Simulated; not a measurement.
Breaking the B1–H2 bond in BH5O (SMILES B.O) (multiplicity 1 held, fragments rigid). Energies count from the point at 1.199 Å.
Geometry at that point (charge 0, multiplicity 1):
```csv
atom,x (Å),y (Å),z (Å)
B,0.8751,0.0707,0.3783
H,1.2551,-1.0667,0.3823
H,1.3918,0.7923,-0.4363
H,0.6617,0.5639,1.4504
O,-0.7315,-0.1139,-0.2325
H,-0.6894,-0.4888,-1.1221
H,-1.1429,0.7573,-0.3059
```

Signs of static correlation in cc-pVTZ, with CASSCF(2,2), from runs.

```tsv
R (Å)	T1 of restricted CCSD	⟨S²⟩ of UHF	largest double amplitude of restricted CCSD	weight of the CASSCF reference in MRCISD	CASSCF natural occupations
0.959	0.009	0.000	0.028	0.910	1.99 0.01
1.079	0.009	0.000	0.026	0.910	1.99 0.01
1.199	0.009	0.000	0.028	0.910	1.98 0.02
1.319	0.009	0.000	0.023	0.910	1.98 0.02
1.439	0.009	0.000	0.033	0.910	1.97 0.03
1.619	0.011	0.000	0.046	0.910	1.95 0.05
1.799	0.013	0.000	0.085	0.910	1.93 0.07
2.099	0.020	0.292	0.157	0.911	1.88 0.12
2.398	0.030	0.661	0.232	0.911	1.79 0.21
2.758	0.048	0.862	0.346	0.912	1.65 0.35
3.238	?	0.961	?	0.912	1.43 0.57
3.838	0.120	0.995	0.805	0.913	1.22 0.78
```

Question: Fill in the missing entries.

Answer: 
- 3.238, T1 of restricted CCSD: 0.080
- 3.238, largest double amplitude of restricted CCSD: 0.538

Doubts at one or more of the structures used: a restricted determinant that unrestricted orbitals would lower (R-CCSD(T)/cc-pVTZ); other coupled-cluster roots lie near (R-CCSD(T)/cc-pVTZ); T1 above 0.05 (R-CCSD(T)/cc-pVTZ, U-CCSD(T)/cc-pVTZ); a spin-contaminated determinant (U-CCSD(T)/cc-pVTZ).
